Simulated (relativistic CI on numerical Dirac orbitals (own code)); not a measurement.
Radial parameters of Rg54+

These numbers are calculated, not measured: Dirac-Coulomb-Breit CI, orbitals from a KLI potential per configuration, a model potential for QED, unscaled Slater integrals (own radial code, finite nucleus).

Slater integrals F^k, G^k are unscaled and averaged over j, outside the closed core [Ar] 3d10; ζ comes from projecting the Hamiltonian with its Breit term on Σ l·s of the shell.

- 4s2 4p6 4d10 4f11: F^2(4f,4f) = 442880, F^4(4f,4f) = 290100, F^6(4f,4f) = 212620, ζ(4f) = 86039 cm⁻¹; <r>(4f) = 0.2395, <r^2>(4f) = 0.06526 (bohr units).
- 4s2 4p6 4d9 4f12: ζ(4d) = 405770, F^2(4f,4f) = 442340, F^4(4f,4f) = 289720, F^6(4f,4f) = 212330, F^2(4d,4f) = 390100, F^4(4d,4f) = 252900, G^1(4d,4f) = 393500, G^3(4d,4f) = 272660, G^5(4d,4f) = 200690, ζ(4f) = 85586 cm⁻¹; <r>(4d) = 0.2572, <r^2>(4d) = 0.07591, <r>(4f) = 0.2397, <r^2>(4f) = 0.0654 (bohr units).
- 4s2 4p6 4d8 4f13: F^2(4d,4d) = 386850, F^4(4d,4d) = 262580, ζ(4d) = 405540, F^2(4d,4f) = 389890, F^4(4d,4f) = 252790, G^1(4d,4f) = 393650, G^3(4d,4f) = 272670, G^5(4d,4f) = 200670, ζ(4f) = 85135 cm⁻¹; <r>(4d) = 0.2574, <r^2>(4d) = 0.07599, <r>(4f) = 0.24, <r^2>(4f) = 0.06554 (bohr units).

Problem. Give the Racah parameters of the d shell in 4s2 4p6 4d8 4f13.

Solution. B = F²/49 − 5F⁴/441 = 4918 cm⁻¹ and C = 35F⁴/441 = 20840 cm⁻¹.

Averages of the first 10 configurations, taken without configuration mixing, which lowers the lowest level and can move excited configurations by several eV; other configurations of the list can lie among them:

| Configuration | Parity | States | Average energy above the lowest level (eV) |
| --- | --- | --- | --- |
| 4s2 4p6 4d10 4f11 | odd | 364 | 60.0 |
| 4s2 4p6 4d9 4f12 | even | 910 | 601.6 |
| 4s2 4p6 4d8 4f13 | odd | 630 | 1147.5 |
| 4s2 4p6 4d10 4f10 5s | even | 2002 | 548.0 |
| 4s2 4p6 4d10 4f9 5s2 | odd | 2002 | 1053.8 |
| 4s2 4p5 4d10 4f12 | odd | 546 | 1297.6 |
| 4s2 4p6 4d10 4f10 5p | odd | 6006 | 850.1 |
| 4s2 4p6 4d10 4f10 5d | even | 10010 | 1143.0 |
| 4s2 4p4 4d10 4f13 | odd | 210 | 2536.6 |
| 4s 4p6 4d10 4f12 | even | 182 | 2039.0 |

The run behind this took 1.4 s of wall time on one thread (processor not recorded).
